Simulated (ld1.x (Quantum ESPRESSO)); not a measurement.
Pseudopotential generation for P (Z = 15): ultrasoft, LDA (PZ), scalar-relativistic.

ld1.x (Quantum ESPRESSO) 7.5 was run on this input:

```
&input
   title='P', zed=15., rel=1, dft='PZ', iswitch=3,
   config='[Ne] 3s1.75 3p3.25 3d-2',
   nld=3, rlderiv=2.00, eminld=-3.0, emaxld=5.0, deld=0.02
 /
 &inputp
   pseudotype=3, tm=.true., lloc=-2, rcloc=1.55,
   nlcc=.true., rcore=1.05,
   which_augfun='PSQ', rmatch_augfun_nc=.true.,
   file_pseudopw='P.UPF', file_wfcaegen='ae.wfc', file_wfcncgen='nc.wfc', file_beta='beta', file_chi='chi', file_wfcusgen='us.wfc'
 /
5
3S  1  0   1.75   0.00  1.70  1.85  0.0
3S  1  0   0.00   0.75  1.70  1.85  0.0
3P  2  1   3.25   0.00  1.25  1.45  0.0
3P  2  1   0.00   0.45  1.25  1.45  0.0
3D  3  2  -2.00   0.10  1.00  1.35  0.0
 &test
   configts(1)='3s1.75 3p3.25'
 /
```

Command:

```bash
ld1.x < P.in > P.out
```

Output (shortened: banner, matrices, multipoles, cross overlaps and the repeated all-electron block are left out):

```
Program LD1 v.7.5

     !!!!!!!!!!!!!!!!!!! WARNING !!!!!!!!!!!!!!!!!!!!!!!
     Message from routine ld1_readin:
     US requires at least two energies per channel 3D
     !!!!!!!!!!!!!!!!!!!!!!!!!!!!!!!!!!!!!!!!!!!!!!!!!!!
     --------------------------- All-electron run ----------------------------

     P
     scalar relativistic calculation

     atomic number is 15.00
     dft =PZ   lsd =0 sic =0 latt =0  beta=0.20 tr2=1.0E-14
     Exchange-correlation= PZ
                           (   1   1   0   0   0   0   0)
     mesh =1147 r(mesh) = 101.18493 a.u. xmin = -7.00 dx = 0.01250
     1 Ry =  13.60569312 eV, c = 137.03599908

     n l     nl                  e(Ry)          e(Ha)          e(eV)
     1 0     1S 1( 2.00)      -152.6171       -76.3086     -2076.4617
     2 0     2S 1( 2.00)       -12.7538        -6.3769      -173.5238
     2 1     2P 1( 6.00)        -9.1793        -4.5897      -124.8914
     3 0     3S 1( 1.75)        -1.0440        -0.5220       -14.2043
     3 1     3P 1( 3.25)        -0.4223        -0.2112        -5.7461

     final scf error:  7.4E-15 reached in  25 iterations

     Etot =    -681.418945 Ry,    -340.709473 Ha,   -9271.177059 eV

     Ekin =     682.940003 Ry,     341.470002 Ha,    9291.872105 eV
     Encl =   -1627.147816 Ry,    -813.573908 Ha,  -22138.473857 eV
     Eh   =     306.441467 Ry,     153.220733 Ha,    4169.348557 eV
     Exc  =     -43.652599 Ry,     -21.826299 Ha,    -593.923864 eV

     normalization and overlap integrals

     s(1S/1S) =  1.000000  <r> =   0.1039  <r2> =    0.0145  r(max) =   0.0675
     s(2S/2S) =  1.000000  <r> =   0.5220  <r2> =    0.3251  r(max) =   0.4187
     s(2P/2P) =  1.000000  <r> =   0.4862  <r2> =    0.2971  r(max) =   0.3515
     s(3S/3S) =  1.000000  <r> =   1.8881  <r2> =    4.1590  r(max) =   1.5557
     s(3P/3P) =  1.000000  <r> =   2.3580  <r2> =    6.7005  r(max) =   1.8302

     ------------------------ End of All-electron run ------------------------

     --------------------- Generating US pseudopotential ---------------------

      Generating local potential from pseudized AE potential:
      Matching radius rcloc =   1.5500
      Enforcing V''(0)=0 (lloc=-2)

      Local pseudo, rcloc= 1.556 Estimated cut-off energy=    12.49 Ry

      Computing core charge for nlcc:

       r > 1.06 : true rho core
       r < 1.06 : rho core = a sin(br)/r    a=   2.90  b=   2.58

      Integrated core pseudo-charge :   1.49
      Wfc-us  3S rcutus= 1.853  Estimated cut-off energy=    13.63 Ry
      Wfc-us  3S rcutus= 1.853  Estimated cut-off energy=    18.55 Ry
      Wfc-us  3P rcutus= 1.443  Estimated cut-off energy=    34.55 Ry
      Wfc-us  3P rcutus= 1.443  Estimated cut-off energy=    35.76 Ry
      Wfc-us  3D rcutus= 1.339  Estimated cut-off energy=    58.91 Ry

     Q pseudized with Bessel functions
     Expected ecutrho=     353.6812 due to l1=  2   l2=  2

     ------------------- End of pseudopotential generation -------------------

     Computing logarithmic derivative in   2.01017
     Computing logarithmic derivative in   2.01017
     Computing the partial wave expansion
     R is outside the sphere for l=    0 j= 0.00
     R is outside the sphere for l=    0 j= 0.00
     R is outside the sphere for l=    1 j= 0.00
     R is outside the sphere for l=    1 j= 0.00
     R is outside the sphere for l=    2 j= 0.00

     ---------------------- Testing the pseudopotential ----------------------

     P
     scalar relativistic calculation

     atomic number is 15.00   valence charge is  5.00
     dft =PZ   lsd =0 sic =0 latt =0  beta=0.20 tr2=1.0E-14
     mesh =1147 r(mesh) = 101.18493 xmin = -7.00 dx = 0.01250

     n l     nl             e AE (Ry)        e PS (Ry)    De AE-PS (Ry)
     1 0     3S   1( 1.75)       -1.04400       -1.04400        0.00000
     2 1     3P   1( 3.25)       -0.42233       -0.42233        0.00000

     eps = 1.4E-15  iter =  3

     Etot =    -681.418945 Ry,    -340.709473 Ha,   -9271.177059 eV
     Etotps =   -14.313124 Ry,      -7.156562 Ha,    -194.739968 eV

     Ekin =       4.841037 Ry,       2.420519 Ha,      65.865665 eV
     Encl =     -26.184462 Ry,     -13.092231 Ha,    -356.257751 eV
     Ehrt =      10.355494 Ry,       5.177747 Ha,     140.893673 eV
     Ecxc =      -4.762519 Ry,      -2.381260 Ha,     -64.797374 eV
     (Ecc =      -1.522908 Ry,      -0.761454 Ha,     -20.720226 eV)
     Epseu=       1.437326 Ry,       0.718663 Ha,      19.555819 eV

     ---------------------- End of pseudopotential test ----------------------
```

Generation and configuration tests took about 1.5 s on one core of a shared server CPU.
